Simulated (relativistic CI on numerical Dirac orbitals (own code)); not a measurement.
Level scheme of Fm²⁴⁺

Computed by Dirac-Coulomb-Breit CI, KLI orbitals optimised for each configuration, model QED, unscaled Slater integrals (own radial code, finite nucleus).

Configurations in the expansion (outside the closed core [Kr] 4d10): 4f¹⁴5s²5p⁶5d⁸, 4f¹⁴5s²5p⁶5d⁷5f, 4f¹⁴5s²5p⁵5d⁹, 4f¹⁴5s²5p⁶5d⁷6s, 4f¹⁴5s²5p⁶5d⁷5g, 4f¹⁴5s5p⁶5d⁹, 4f¹⁴5s²5p⁵5d⁸5f, 4f¹⁴5s²5p⁶5d⁷6p, 4f¹⁴5s²5p⁶5d⁶5f6s, 4f¹⁴5s²5p⁶5d⁶6s6p, 4f¹⁴5s²5p⁵5d⁸5g, 4f¹⁴5s5p⁶5d⁸5f, 4f¹⁴5s²5p⁶5d⁷6d, 4f¹⁴5s²5p⁵5d⁸6s, 4f¹⁴5s²5p⁶5d⁷6f, 4f¹⁴5s²5p⁶5d⁷7p, 4f¹⁴5s²5p⁵5d⁸6d, 4f¹³5s²5p⁶5d⁹, 4f¹⁴5p⁶5d⁹5f, 4f¹⁴5s²5p⁶5d⁶6s², 4f¹⁴5s²5p⁶5d⁵5f6s², 4f¹⁴5s²5p⁶5d⁵5g6s², 4f¹⁴5s²5p⁵5d⁶5f6s², 4f¹⁴5p⁶5d¹⁰, 4f¹⁴5p⁵5d¹⁰5f, 4f¹⁴5p⁶5d⁹6s, 4f¹⁴5p⁵5d¹⁰6s, 4f¹⁴5p⁵5d⁹5f6s. Double excitations out of closed p, d and f shells are left out; levels of such configurations are missing from the list, as are those of other unlisted configurations, and high levels can miss mixing partners. These lack a partner that the ground configuration has and come out too high: 4f¹⁴5s²5p⁵5d⁸5g, 4f¹⁴5s²5p⁵5d⁸6d.

The lowest level is 4f¹⁴5s²5p⁶5d⁸ ³F4, with 86 % of that term; Hund's rules for 4f¹⁴5s²5p⁶5d⁸ give ³F with J = 4, in agreement.

```
No.  Configuration  Term  J  E (cm⁻¹)   %  Landé g  Lifetime (s)
  1  4f¹⁴5s²5p⁶5d⁸    ³F  4         0  86    1.215              
  2  4f¹⁴5s²5p⁶5d⁸    ¹D  2     18968  48    1.179      8.09e+01
  3  4f¹⁴5s²5p⁶5d⁸    ³P  0     64718  54               2.30e-01
  4  4f¹⁴5s²5p⁶5d⁸    ³F  3    135443  99    1.081      1.68e-05
  5  4f¹⁴5s²5p⁶5d⁸    ³P  2    154923  50    1.145      2.95e-05
  6  4f¹⁴5s²5p⁶5d⁸    ³P  1    163210  99    1.499      2.65e-05
  7  4f¹⁴5s²5p⁶5d⁸    ¹G  4    166894  86    1.031      5.52e-05
  8  4f¹⁴5s²5p⁶5d⁸    ³F  2    287035  59    0.835      1.03e-05
  9  4f¹⁴5s²5p⁶5d⁸    ¹S  0    343165  54               6.92e-06
 10  4f¹⁴5s²5p⁵5d⁹   ¹D°  2   1147746  41    1.172      7.57e-11
 11  4f¹⁴5s²5p⁵5d⁹   ³F°  4   1149242  87    1.248      1.35e-10
 12  4f¹⁴5s²5p⁵5d⁹   ³D°  3   1155419  47    1.287      6.55e-11
 13      5d⁷(2G)5f   ³G°  4   1184948  28    1.131      7.39e-10
 14      5d⁷(4F)5f   ⁵G°  5   1186913  36    1.199      1.30e-09
 15      5d⁷(2G)5f   ³P°  2   1196604  26    1.610      3.36e-09
 16      5d⁷(2D)5f   ³D°  1   1197730  32    0.939      1.58e-10
 17      5d⁷(4F)5f   ⁵G°  6   1198502  35    1.201      1.12e-04
 18      5d⁷(4F)6s    ⁵F  5   1204514  62    1.313      1.86e-07
 19      5d⁷(2D)5f   ³F°  2   1205031  46    0.877      4.58e-10
 20      5d⁷(2G)5f   ³F°  3   1205651  25    1.145      1.36e-10
 21      5d⁷(4F)5f   ³I°  7   1206075  29    1.119      9.28e-02
 22      5d⁷(2P)5f   ³G°  4   1214842  30    1.076      3.95e-10
 23      5d⁷(2P)5f   ³F°  3   1220333  36    1.065      4.43e-10
 24      5d⁷(4F)6s    ³F  4   1221773  42    1.148      3.07e-08
 25      5d⁷(4F)5f   ³H°  6   1223315  42    1.123      3.97e-05
 26      5d⁷(4F)5f   ⁵I°  8   1224096  58    1.189      1.25e-02
 27      5d⁷(2P)5f   ³D°  1   1232394  37    0.844      5.10e-11
 28      5d⁷(2D)5f   ³P°  0   1232635  53               4.91e-09
 29      5d⁷(2G)5f   ³I°  7   1234744  40    1.165      1.31e-03
 30      5d⁷(4F)5f   ³D°  2   1235176  36    1.133      6.32e-10
```

Energies count from the lowest computed level; ° marks odd parity; lifetimes are radiative, by E1, M1, E2, M2, E3 decay to levels of this space only. Percentages are summed over parent terms; the parents shown are those of the largest component, closed shells are left out there.

The mean weight of the leading LS term, summed over parents, in these 30 levels is 50 %, and that of the leading jj configuration (from the same eigenvectors) 87 %, so jj coupling describes them better and the LS labels are nominal.

At this charge energies of transitions that change n are usually good to better than 1 %, and those within a shell (Δn = 0) to a few per cent. Terms inside the open d or f shell come out 10 to 20 % too wide with unscaled integrals.

LS names give the leading component of a level, which can be under half, so a name can repeat, a term be missing and a line seem to break the LS rules.

Time and hardware: the run behind this took 8.9 s on one thread of AMD EPYC 7B13 (Zen 3). The host was shared with other jobs, which can slow a run.
